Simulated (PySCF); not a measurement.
## TDDFT excited states: C6H4F3N

Species: C6H4F3N.
Bonds: N1–C2 (triple), C2–C3, C3–F4, C3–C5 (double), C5–C6, C6–C7, C7–F8, C7–F9, C7–C10, C5–C10. Hydrogens: H11, H12 on C6; H13, H14 on C10.

The calculation used TDDFT PBE0/def2-SVPD, vertical, gas phase, core orbitals frozen in the response in PySCF 2.14.0, density-fitted response routines. Geometry: GFN2-xTB; no solvent, vibrations or thermal averaging.

Problem. Predict the UV-vis stick spectrum at this level.

Solution. 

| state | E (eV) | E (kJ/mol) | λ (nm) | f | main configurations (H = HOMO, L = LUMO) |
| --- | --- | --- | --- | --- | --- |
| S1 | 5.91 | 570 | 209.9 | 0.429 | H→L (94%) |
| S2 | 5.93 | 572 | 209.1 | 0.0020 | H→L+1 (96%) |
| S3 | 6.61 | 638 | 187.5 | 0.0000 | H-1→L (94%) |
| S4 | 6.81 | 657 | 182.0 | 0.0000 | H-2→L (91%) |
| S5 | 7.39 | 713 | 167.7 | 0.0004 | H→L+2 (91%) |
| S6 | 7.52 | 726 | 164.9 | 0.0053 | H-3→L (95%) |

Triplets, Tamm–Dancoff:

| state | E (eV) | λ (nm) | main configurations (H = HOMO, L = LUMO) |
| --- | --- | --- | --- |
| T1 | 3.47 | 356.9 | H→L (96%) |
| T2 | 5.57 | 222.7 | H→L+1 (90%) |

The lowest singlet comes at 210 nm (570 kJ/mol) in the ultraviolet; it is strong; its leading configuration is HOMO→LUMO (94%). The lowest level is also the most intense of those listed (f = 0.429). Löwdin shares by element: HOMO carbon 51% or more, nitrogen 14%, fluorine 11% or more (atoms not listed hold the other 24%); LUMO carbon 57% or more, nitrogen 16% (atoms not listed hold the other 27%). Weighted by f, the mean energy of these states is 5.93 eV. The oscillator strengths of these states sum to 0.436; summed over the whole spectrum of an exact calculation they would give the number of electrons, 74 (Thomas–Reiche–Kuhn). Orbital energies (eV): HOMO-3 -10.94, HOMO-2 -10.57, HOMO-1 -9.88, HOMO -8.23, LUMO -1.98, LUMO+1 -0.57, LUMO+2 0.40. No computed singlet lies in the visible range (380 to 750 nm); the lowest, at 210 nm, stands 2.65 eV above its violet end (3.26 eV). Singlets were solved by full linear response, triplets in the Tamm–Dancoff approximation.

Hardware: an Intel Xeon Platinum 8488C with one thread, shared host with 192 logical CPUs at a one-minute load of 80. Cost: 62 s of wall time (with the writing of density and orbital grids), 0.95 GiB resident at most.
